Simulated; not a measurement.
`CN(C)[SiH2]S`, relaxed with RKS PBE-D4/def2-SVP from a rough embedded geometry. The force threshold is 0.03 eV/Å; the program also tests the step.

Total charge 0; spin multiplicity 1.

Start:

```xyz
14

C     0.279   -0.137    1.524
N     0.485    0.198    0.158
C    -0.186    1.467   -0.056
Si    0.579   -1.011   -1.146
S    -1.322   -1.881   -1.275
H     0.970   -1.033    1.836
H    -0.733   -0.473    1.755
H     0.584    0.632    2.190
H     0.010    1.860   -1.059
H     0.064    2.218    0.657
H    -1.315    1.343   -0.023
H     0.945   -0.354   -2.358
H     1.619   -2.046   -0.618
H    -1.979   -0.782   -1.584
```

| step | energy (eV) | largest force (eV/Å) | largest move (Å) |
| --- | --- | --- | --- |
| 1 | -22402.1172 | 3.929 | 0.000 |
| 2 | -22402.6101 | 1.358 | 0.193 |
| 3 | -22402.6874 | 0.401 | 0.195 |
| 4 (rejected) | -22402.6685 | 1.305 | 0.185 |
| 5 | -22402.7139 | 0.129 | 0.089 |
| 6 | -22402.7181 | 0.139 | 0.056 |
| 7 | -22402.7209 | 0.086 | 0.150 |
| 8 | -22402.7256 | 0.044 | 0.092 |
| 9 (rejected) | -22402.7253 | 0.047 | 0.044 |
| 10 | -22402.7264 | 0.013 | 0.022 |
| 11 | -22402.7266 | 0.022 | 0.036 |

End:

```xyz
14

C     0.295   -0.178    1.603
N     0.366    0.238    0.214
C    -0.191    1.554   -0.042
Si    0.503   -0.952   -1.053
S    -1.233   -2.213   -1.446
H     0.793   -1.159    1.741
H    -0.755   -0.277    1.976
H     0.813    0.559    2.260
H    -0.067    1.829   -1.109
H     0.332    2.328    0.566
H    -1.280    1.625    0.205
H     0.866   -0.192   -2.297
H     1.538   -1.959   -0.644
H    -1.979   -1.202   -1.975
```

Hardware: 4 threads of an Arm Neoverse V2 on a shared host. Wall time 17 s, peak host memory 0.15 GiB.
